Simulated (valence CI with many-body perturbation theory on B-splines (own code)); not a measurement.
Rg⁷⁹⁺: calculated level list

Computed by valence CI with perturbative core correlation (CI+MBPT): four valence electrons over a frozen Dirac-Fock core [Ar] 3d10, radial functions for each j: 9 s, 9 p, 8 d, 6 f, 3 g, 1 h, with the one-electron correlation potential Σ1 (screened to all orders), the two-electron term Σ2, the three-electron term Σ3, Breit, model QED; selected single and double excitations, second order for the rest, scaled by the run's own slope (own B-spline code, finite nucleus).

No measured spectrum was set against this ion. As an estimate, large intervals hold to a few tenths of a per cent, small ones and those within an open d or f shell to about a per cent. The start configuration was taken from a lighter ion of the sequence.

Levels 1 to 33 of 33, with energies above the lowest level, (4s^2 4p1/2^2) J=0. "Leading %" is the weight of the configuration and term that name the level; weights of strongly mixed levels are sums over their largest components and can fall short, so below about 35 % the name and the second component can differ from the true leading terms, or belong to a minority configuration. In the jj column 3d3/2^4 stands for four electrons in 3d with j = 3/2.

| No. | Configuration | Term | J | E (eV) | Leading % | Second component | Leading jj |
| --- | --- | --- | --- | --- | --- | --- | --- |
| 1 | 4s²4p² | ³P | 0 | 0.0 | 67 | 33 % 4s²4p² ¹S | 4s^2 4p1/2^2 (100 %) |
| 2 | 4s²4p² | ³P | 1 | 897.5 | 100 |  | 4s^2 4p1/2 4p3/2 (100 %) |
| 3 | 4s²4p² | ¹D | 2 | 904.3 | 66 | 34 % 4s²4p² ³P | 4s^2 4p1/2 4p3/2 (100 %) |
| 4 | 4s4p³ | ³P° | 2 | 1105.1 | 49 | 24 % 4s4p³ ⁵S° | 4s 4p1/2^2 4p3/2 (99 %) |
| 5 | 4s4p³ | ¹P° | 1 | 1129.2 | 30 | 28 % 4s4p³ ³D° | 4s 4p1/2^2 4p3/2 (94 %) |
| 6 | 4s²4p4d | ³F° | 2 | 1188.3 | 75 | 20 % 4s²4p4d ¹D° | 4s^2 4p1/2 4d3/2 (100 %) |
| 7 | 4s²4p4d | ³D° | 1 | 1223.3 | 48 | 30 % 4s²4p4d ¹P° | 4s^2 4p1/2 4d3/2 (94 %) |
| 8 | 4s²4p4d | ³P° | 2 | 1369.4 | 48 | 35 % 4s²4p4d ³D° | 4s^2 4p1/2 4d5/2 (99 %) |
| 9 | 4s²4p4d | ³F° | 3 | 1371.9 | 47 | 31 % 4s²4p4d ¹F° | 4s^2 4p1/2 4d5/2 (100 %) |
| 10 | 4s4p²4d | ³D | 1 | 1398.2 | 48 | 34 % 4s4p²4d ⁵F | 4s 4p1/2^2 4d3/2 (100 %) |
| 11 | 4s4p²4d | ³D | 2 | 1405.8 | 30 | 15 % 4s4p²4d ³F | 4s 4p1/2^2 4d3/2 (99 %) |
| 12 | 4s4p²4d | ³D | 3 | 1574.8 | 39 | 16 % 4s4p²4d ⁵D | 4s 4p1/2^2 4d5/2 (99 %) |
| 13 | 4s4p²4d | ³D | 2 | 1589.0 | 26 | 24 % 4s4p²4d ³F | 4s 4p1/2^2 4d5/2 (99 %) |
| 14 | 4s²4p4f | ³G | 3 | 1674.2 | 73 | 19 % 4s²4p4f ¹F | 4s^2 4p1/2 4f5/2 (100 %) |
| 15 | 4s²4p4f | ³F | 2 | 1686.4 | 45 | 32 % 4s²4p4f ¹D | 4s^2 4p1/2 4f5/2 (99 %) |
| 16 | 4s²4p4f | ³D | 3 | 1734.3 | 53 | 30 % 4s²4p4f ³F | 4s^2 4p1/2 4f7/2 (99 %) |
| 17 | 4s²4p4f | ³G | 4 | 1735.1 | 42 | 32 % 4s²4p4f ¹G | 4s^2 4p1/2 4f7/2 (100 %) |
| 18 | 4s²4p² | ³P | 2 | 1808.5 | 66 | 34 % 4s²4p² ¹D | 4s^2 4p3/2^2 (99 %) |
| 19 | 4s²4p² | ¹S | 0 | 1824.1 | 67 | 32 % 4s²4p² ³P | 4s^2 4p3/2^2 (99 %) |
| 20 | 4s4p²4f | ³F° | 2 | 1884.8 | 46 | 31 % 4s4p²4f ⁵G° | 4s 4p1/2^2 4f5/2 (100 %) |
| 21 | 4s4p²4f | ³F° | 3 | 1888.0 | 30 | 15 % 4s4p²4f ³G° | 4s 4p1/2^2 4f5/2 (99 %) |
| 22 | 4s4p²4f | ³F° | 4 | 1941.4 | 40 | 17 % 4s4p²4f ⁵D° | 4s 4p1/2^2 4f7/2 (100 %) |
| 23 | 4s4p²4f | ³F° | 3 | 1948.5 | 26 | 23 % 4s4p²4f ³G° | 4s 4p1/2^2 4f7/2 (99 %) |
| 24 | 4s4p³ | ³D° | 2 | 1992.5 | 50 | 48 % 4s4p³ ⁵S° | 4s 4p1/2 4p3/2^2 (98 %) |
| 25 | 4s4p³ | ³D° | 3 | 2009.7 | 98 |  | 4s 4p1/2 4p3/2^2 (98 %) |
| 26 | 4s4p³ | ³P° | 0 | 2018.1 | 95 | 5 % 4s²4p4d ³P° | 4s 4p1/2 4p3/2^2 (95 %) |
| 27 | 4s4p³ | ³P° | 1 | 2033.5 | 36 | 24 % 4s4p³ ³S° | 4s 4p1/2 4p3/2^2 (96 %) |
| 28 | 4s4p³ | ¹D° | 2 | 2034.4 | 71 | 14 % 4s4p³ ³D° | 4s 4p1/2 4p3/2^2 (92 %) |
| 29 | 4s4p³ | ³P° | 1 | 2037.4 | 30 | 30 % 4s4p³ ³S° | 4s 4p1/2 4p3/2^2 (99 %) |
| 30 | 4s²4p4d | ³D° | 2 | 2115.3 | 49 | 20 % 4s²4p4d ¹D° | 4s^2 4p3/2 4d3/2 (91 %) |
| 31 | 4s²4p4d | ³F° | 3 | 2117.4 | 51 | 38 % 4s²4p4d ¹F° | 4s^2 4p3/2 4d3/2 (98 %) |
| 32 | 4s²4p4d | ³P° | 0 | 2118.8 | 95 | 5 % 4s4p³ ³P° | 4s^2 4p3/2 4d3/2 (95 %) |
| 33 | 4s²4p4d | ³P° | 1 | 2118.9 | 53 | 37 % 4s²4p4d ³D° | 4s^2 4p3/2 4d3/2 (95 %) |

The ionisation energy to 4s²4p ²P°1/2 of the next ion comes out as 7441.4 eV. All 33 levels together are meant to be complete up to 2202.0 eV.

The calculation behind this took 40 s of wall time on one thread of Arm Neoverse V2. The host was shared, so the time is rough.
